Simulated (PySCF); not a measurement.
Positional isomers: benzothiophene methyl+silyl. Isolated molecules, 0 K electronic values unless said otherwise. Strings in code marks are SMILES.

All values below come from B3LYP-D3(BJ)/def2-TZVP // B3LYP-D3(BJ)/def2-SVP run with PySCF. B3LYP has the VWN-RPA correlation part, as in Gaussian. 

```tsv
species	dipole moment (D)	S1 oscillator strength	HOMO (eV)
`c1(c(C)c2ccccc2s1)[SiH3]`	1.31	[?]	[?]
`Cc1cc([SiH3])cc2sccc12`	[?]	0.092	-6.15
`Cc1cc2cc([SiH3])ccc2s1`	1.74	[?]	-6.16
`c1(C)cc2c(cc([SiH3])cc2)s1`	2.11	0.066	-6.16
`Cc1cc2sccc2cc1[SiH3]`	0.54	0.018	-6.14
`c1(ccc([SiH3])c2ccsc21)C`	0.90	0.095	-6.18
```

Q: Complete the blanks.

A: 
- `c1(c(C)c2ccccc2s1)[SiH3]`, S1 oscillator strength: 0.075
- `c1(c(C)c2ccccc2s1)[SiH3]`, HOMO (eV): -6.07
- `Cc1cc([SiH3])cc2sccc12`, dipole moment (D): 1.77
- `Cc1cc2cc([SiH3])ccc2s1`, S1 oscillator strength: 0.025
